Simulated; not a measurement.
Results of a calculation; reference values are marked as such.
All-electron atom: Ac48+ in [Kr] 4d5. Code: a radial shooting solver on a logarithmic mesh with Libxc functionals. Model: Dirac Kohn-Sham, exchange-only PBE, spin-unpolarised, spherical densities, finite nucleus; open shells fill j = l - 1/2 first; Fermi nuclear charge, rms radius 5.6697 fm.

Unscreened Slater integrals over Kohn-Sham orbitals (cm^-1). Large and small components are both included.

integral,value
"F0(4d5/2,4d5/2)",600800
"F2(4d5/2,4d5/2)",304980
"F4(4d5/2,4d5/2)",207900
"F0(4d5/2,4d3/2)",607350
"F2(4d5/2,4d3/2)",307490
"G2(4d5/2,4d3/2)",305020
"G4(4d5/2,4d3/2)",208030
"F0(4d5/2,4p3/2)",594530
"F2(4d5/2,4p3/2)",302360
"G1(4d5/2,4p3/2)",370500
"G3(4d5/2,4p3/2)",238820
"F0(4d5/2,4p1/2)",618550
"G3(4d5/2,4p1/2)",250090
"F0(4d3/2,4d3/2)",614220
"F2(4d3/2,4d3/2)",310610
"F0(4d3/2,4p3/2)",600730
"F2(4d3/2,4p3/2)",304030
"G1(4d3/2,4p3/2)",366470
"G3(4d3/2,4p3/2)",237110
"F0(4d3/2,4p1/2)",625900
"G1(4d3/2,4p1/2)",400830
"F0(4p3/2,4p3/2)",590450
"F2(4p3/2,4p3/2)",305320
"F0(4p3/2,4p1/2)",613170
"G2(4p3/2,4p1/2)",302240
"F0(4p1/2,4p1/2)",640410

The calculation behind this took 0.09 s of wall time on one thread (processor not recorded).
